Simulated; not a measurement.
Start from `BCN[SiH2]C` and change one atom or group to get `C[SiH2]N`.

PBE0-D4/def2-TZVP geometries, multiplicity 1. Each molecule was computed in one conformer, which needn't be the lowest.

| property | `BCN[SiH2]C` |
| --- | --- |
| HOMO energy (ωB97M-V/def2-TZVPP) / eV | -9.04 |
| LUMO energy (PBE/def2-TZVPP) / eV | -2.44 |
| size of the dipole moment (ωB97M-V/def2-TZVPP) / D | 0.55 |
| HOMO–LUMO gap (PBE0/def2-TZVPP) / eV | 5.30 |
| HOMO energy (B3LYP/def2-TZVPP) / eV | -6.49 |
| HOMO–LUMO gap (ωB97M-V/def2-TZVPP) / eV | 9.54 |

What does the change do to each property? (Best estimate.)

Computed: 
```json
{"property": "HOMO energy (ωB97M-V/def2-TZVPP) / eV", "`C[SiH2]N`": "-9.55", "shift": "-0.51"}
{"property": "LUMO energy (PBE/def2-TZVPP) / eV", "`C[SiH2]N`": "-0.14", "shift": "2.30"}
{"property": "size of the dipole moment (ωB97M-V/def2-TZVPP) / D", "`C[SiH2]N`": "1.52", "shift": "0.97"}
{"property": "HOMO–LUMO gap (PBE0/def2-TZVPP) / eV", "`C[SiH2]N`": "7.88", "shift": "2.58"}
{"property": "HOMO energy (B3LYP/def2-TZVPP) / eV", "`C[SiH2]N`": "-6.97", "shift": "-0.48"}
{"property": "HOMO–LUMO gap (ωB97M-V/def2-TZVPP) / eV", "`C[SiH2]N`": "11.69", "shift": "2.15"}
```

With PBE0 the HOMO falls by 0.48 eV and the LUMO rises by 2.10 eV, so the gap widens by about 2.58 eV. PBE moves the HOMO by -0.39 eV and ωB97M-V by -0.51 eV. Dipoles are sizes alone; their direction can turn.

B3LYP here is the variant with VWN-RPA as its local correlation; programs differ in this.

Positive LUMOs are unbound, so they and the gaps depend on the basis.

Wall times of runs on species here (10 to 15 atoms): PBE0-D4/def2-TZVPP single point (2 runs), 2.5 to 3.9 s each on 2 to 4 threads; B97M-V/def2-TZVPP single point, 10 s on 2 threads; wB97M-V/def2-TZVPP single point (2 runs), 11 to 16 s each on 2 to 4 threads; PBE0-D4/def2-TZVP relaxation (2 runs), 20 s to 2.6 min each on 2 to 4 threads; PBE0-D4/def2-TZVP vibrational analysis, 96 s on 2 threads. The processor was Arm Neoverse V1 (where recorded). Some hosts were shared with other jobs. The program was a development build.
